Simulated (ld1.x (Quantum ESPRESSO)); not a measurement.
# Pseudopotential generation for Th: ultrasoft, LDA (PZ), scalar-relativistic.

ld1.x (Quantum ESPRESSO) 7.5 input, shortened:

```
&input
   title='Th', zed=90., rel=1, dft='PZ', iswitch=3,
   config='[Rn] 5f0 6d2 7s1.75 7p0.25'
 /
 &inputp
   pseudotype=3, tm=.true., lloc=-1, rcloc=4.60,
   nlcc=.true.
 /
8
6S  1  0   2.00   0.00  1.95  2.60  0.0
7S  2  0   1.75   0.00  1.95  2.60  0.0
6P  2  1   6.00   0.00  3.40  3.60  0.0
7P  3  1   0.25   0.00  3.40  3.60  0.0
6D  3  2   2.00   0.00  4.25  4.60  0.0
6D  3  2   0.00   4.80  4.25  4.60  0.0
5F  4  3   0.00   0.00  1.55  2.00  0.0
5F  4  3   0.00   0.40  1.55  2.00  0.0
 &test
   configts(1)='5f0 6s2 6p6 6d2 7s1.75 7p0.25'
 /
```

All-electron outer shells of the reference configuration (LDA (PZ), scalar-relativistic, ld1.x):

```
shell  level (eV)  outermost node (bohr)  outermost maximum (bohr)
   5p     -190.89                   0.42                      0.73
   5d      -91.31                   0.44                      0.84
   6s      -46.50                   0.81                      1.40
   6p      -23.81                   0.92                      1.67
   7s       -4.79                   1.81                      3.49
   5f       -4.32                   0.46                      1.15
   6d       -3.48                   1.13                      2.43
   7p       -1.52                   2.27                      4.89
```

(1) Does the generator finish with these settings?

## Answers

(1) No. ld1.x (Quantum ESPRESSO) 7.5 stopped with "chargeps: negative rho": the pseudo-density turned negative during the self-consistent test, most likely because a state had been found with a wrong node count and its wave set to zero before. Before that it printed "Warning: n=1, l=0 expected 0 nodes, found 1".

The run behind this lasted 1.2 s of wall time on one thread (processor not recorded).
